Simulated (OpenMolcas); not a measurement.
## Pa4+ in Cs2ZrCl6: curves along the breathing mode

Pa4+ with its 6 nearest chloride ions, on the Zr site of Cs2ZrCl6 (a = 10.407 Å, distance in the model lattice 2.446 Å). The rest of the host is ab initio model potentials to 7.6 Å and point charges beyond; the distance is set by hand and nothing relaxes. Ligand basis ANO-RCC-VDZP.

- Program: OpenMolcas
- Method: SS-CASPT2, IPEA 0.25 Eh, imaginary shift 0.1 Eh (closed shells correlated: 6s 6p and the ligand valence shells)
- Basis: ANO-RCC-VDZP [8s7p5d3f1g]
- Scalar Hamiltonian: DKH2, point nucleus
- Active space: 1 electron in 7 orbitals (5f)
- State averaging: 2S+1 = 2 odd, 7 roots
- Spin-orbit coupling: state interaction with AMFI integrals over the reference wave functions

Spin-free energies (labels of O, the rotations of Oh) in cm-1 above the lowest fitted minimum, as all ligands move together:

| R (Å) | 2A2 | 2T2 | 2T1 |
| --- | --- | --- | --- |
| 2.414 | 8590 | 10420 | 14650 |
| 2.471 | 2720 | 4280 | 7970 |
| 2.528 | 210 | 1540 | 5020 |
| 2.585 | 510 | 1640 | 4910 |
| 2.642 | 3160 | 4130 | 7060 |
| 2.699 | 7740 | 8580 | 11350 |
| 2.756 | 13930 | 14690 | 17330 |

Cubic fits give the following; the wavenumber is harmonic, with the mass of all moving ligands, small differences in it between states hang on the degree of the fit, a number in brackets counts states of one label, and the table is a selection of at most 14 states with clean curves.

```
State  R0 (Å)  Breathing mode (cm-1)  Minimum (cm-1)
  2A2   2.550                    360               0
  2T2   2.554                    360            1240
  2T1   2.560                    361            4550
```

For an f ion spin-orbit coupling outweighs the ligand field, so these spin-free curves are not those of observable levels.

Roots that are degenerate in the reference are averaged as groups; the widest CASPT2 spread within a group is 460 cm-1 (the 3-fold group of multiplicity 2 near 6060 cm-1 above the lowest state of its run, R = 2.414). Shifts and gaps below about the spread of the groups concerned are not significant. Over all roots computed the reference weight is 0.67 in R = 2.414, 0.67 in R = 2.471, 0.67 in R = 2.528, 0.67 in R = 2.585, 0.67 in R = 2.642, 0.67 in R = 2.699, 0.67 in R = 2.756; a low but even weight reflects the number of correlated electrons. Splittings of an f shell from a small cluster at a set distance can be off by tens of per cent, mostly too small. No measured value stands beside these numbers.

Run times: 6 timed runs behind this (inputs of 15 atoms) needed 35 to 44 s of wall time each (median 42 s), on one thread of Arm Neoverse V1 or Arm Neoverse V2. Launch command: `OMP_NUM_THREADS=1 MOLCAS_MEM=2457 MOLCAS_PROJECT=a pymolcas a.inp > a.log`. The machines were shared with other jobs, which can slow a run.
